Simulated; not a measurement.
Reactions of BrClH$_{2}$InN (`[NH2][In]([Cl])[Br]`).

Calculated with an electronic-structure code (gas phase, PBE0-D4/def2-TZVP geometries, no zero-point term in ΔE). CCSD(T)/CBS is the MP2 limit (def2-TZVPP, def2-QZVPP) plus CCSD(T) − MP2 in def2-TZVPP, frozen cores. This one scheme is used for every species, atoms too. For atomizations the MP2-based limit and the directly extrapolated one differ by several kJ/mol either way, and by 10 to 25 for some Ge, Se and Sn compounds, so smaller differences from it don't rank the levels. Functionals use def2-TZVPP. Open shells (•) are unrestricted, without spin–orbit coupling. Spin–orbit coupling would lower the free atoms: a little for Cl; clearly for Br; strongly for In. Elements past krypton have def2 core potentials. Bonds to Br, In are less sure, by a few kJ/mol each and by 10 to 20 or more in all where they break to atoms, as the def2 sets lack core-valence functions. Scalar relativity is left out up to krypton. One conformer a species, not always the lowest. Close contacts that the SMILES don't draw, and that count in the energies: Al···S 2.52 Å in `C[SiH](S)[SiH2][AlH2]`; Al···Cl 2.52 Å in `C[SiH](Cl)[SiH2][AlH2]`.

| reaction | B2PLYP (kJ/mol) | MP2/CBS(def2) (kJ/mol) |
| --- | --- | --- |
| `[NH2][In]([Cl])[Br]` + HBr → `[NH2][In]([Br])[Br]` + HCl | -19 | -22 |
| `[NH2][In]([Cl])[Br]` + `C[SiH](S)[SiH2][AlH2]` → `[NH2][In]([SH])[Br]` + `C[SiH](Cl)[SiH2][AlH2]` | 1 | 1 |
| `[NH2][In]([Cl])[Br]` + `CC` → `C[CH2][In]([NH2])[Cl]` + HBr | 152 | 145 |
| `[NH2][In]([Cl])[Br]` → Br• + Cl• + 2 H• + In• + N• | 1623 | 1724 |
| `[NH2][In]([Cl])[Br]` → Br• + `[NH2][In][Cl]`• | 330 | 382 |
| `[NH2][In]([Cl])[Br]` + HCl → `[Cl][In]([Cl])[Br]` + NH₃ | -95 | -93 |
| `[NH2][In]([Cl])[Br]` + `O[SiH3]` → `[NH2][In]([Cl])[O][SiH3]` + HBr | 90 | 90 |
| `[NH2][In]([Cl])[Br]` + CH₃OH → `C[O][In]([Cl])[Br]` + NH₃ | -8 | -7 |
| `[NH2][In]([Cl])[Br]` + `[Cl][Al]1[CH2]C[O]1` → `[NH2][InH][Br]` + `ClC1[CH2][Al]([Cl])[O]1` | 151 | 153 |
| `[NH2][In]([Cl])[Br]` + H₂ → `[NH2][InH][Cl]` + HBr | 104 | 119 |

Problem. Give the CCSD(T)/CBS values in the same order. (Estimate.)

Solution. The calculation gave: -21, 2, 145, 1683, 362, -92, 87, -9, 150, 110 kJ/mol.

Largest T1 diagnostic: 0.019, for `[NH2][In][Cl]`•.

Wall times of runs on species here (2 to 14 atoms): PBE0-D4/def2-TZVPP single point (21 runs), 0.05 to 23 s each on 2 to 4 threads, plus one NVIDIA H100 GPU for one of the runs; MP2/def2-QZVPP single point (15 runs), 4.3 to 36 s each on 2 to 4 threads, plus one NVIDIA H100 GPU for 3 of the runs; PBE0-D4/def2-TZVP relaxation (21 runs), 0.15 s to 3.7 min each on 2 to 4 threads, plus one NVIDIA H100 GPU for 2 of the runs; PBE0-D4/def2-TZVP vibrational analysis (18 runs), 0.15 s to 7.3 min each on 2 to 4 threads, plus one NVIDIA H100 GPU for one of the runs. They ran on various AMD EPYC, Arm Neoverse and Intel Xeon processors (where recorded). Some hosts and some GPUs were shared with other jobs. The program was a development build.
